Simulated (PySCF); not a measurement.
Molecule: `FC(F)=C(F)C1CC1`, C$_{5}$H$_{5}$F$_{3}$.

Cartesian coordinates in Å; atom numbers follow the order of the lines, from 1:
```xyz
13

F     2.2067    0.5342   -1.7684
C     2.1774    0.2048   -0.4777
F     3.4055    0.1293    0.0177
C     1.0455   -0.0075    0.1863
F     1.1217   -0.3361    1.4912
C    -0.3046    0.0840   -0.3873
C    -1.3771   -0.8511    0.1141
C    -1.4328    0.5940    0.4747
H    -0.3000    0.3458   -1.4362
H    -2.0774   -1.2366   -0.6098
H    -1.1013   -1.5560    0.8833
H    -2.1719    1.2230    0.0044
H    -1.1960    0.8727    1.4898
```

Frames of a GFN2-xTB Langevin trajectory at 400 K; GIAO PBE0/pcSseg-1 shieldings in PySCF 2.14.0 with density-fitted response routines, gas phase, non-relativistic; equivalent atoms averaged within each frame.

Scale: $^{19}$F (σref 170.95) vs CFCl3; $^{13}$C (σref 186.93) and $^{1}$H (σref 31.72) vs TMS (reference shieldings calculated alike). The references are static minima.

How do the shifts (ppm) fluctuate along the trajectory?

Answers


```
         time (fs)      F3      F1      F5     C2     C4    C6  C7/C8    H9  H10/H12  H11/H13
optimised geometry  -106.0  -135.5  -208.1  167.8  138.6  10.4    6.1  1.59     0.83     0.89
               250   -90.1  -126.2  -216.3  165.9  133.6  13.7    9.4  2.57     1.55     1.43
               425   -41.8  -116.3  -169.6  184.5  152.9   9.8    7.9  0.61     0.86     2.08
               625   -77.7  -119.6  -209.2  170.5  136.1   6.9    5.4  0.95     1.27     0.37
               800   -92.4  -120.5  -187.9  177.9  151.0  20.8    7.8  2.19     0.62     1.40
              1000   -99.1  -131.2  -200.7  169.9  138.0  16.1    4.9  2.74     1.68     0.34
    mean of frames   -80.2  -122.8  -196.7  173.7  142.3  13.5    7.1  1.81     1.20     1.12
standard deviation    22.8     5.9    18.5    7.4    9.0   5.4    1.9  0.97     0.45     0.75
```

5 frames give an uncertainty of the mean of about the standard deviation over 2.2 at best, since frames this close in time may not be independent; classical motion lacks zero-point vibration, and the reference would need the same averaging.

Timing: 6 timed runs behind this (PBE0/pcSseg-1 NMR shielding; inputs of 13 atoms) took 13 to 23 s of wall time each (median 19 s), on one thread of Intel Xeon at 2.8 GHz (where recorded). Some hosts were shared, so the times are rough.
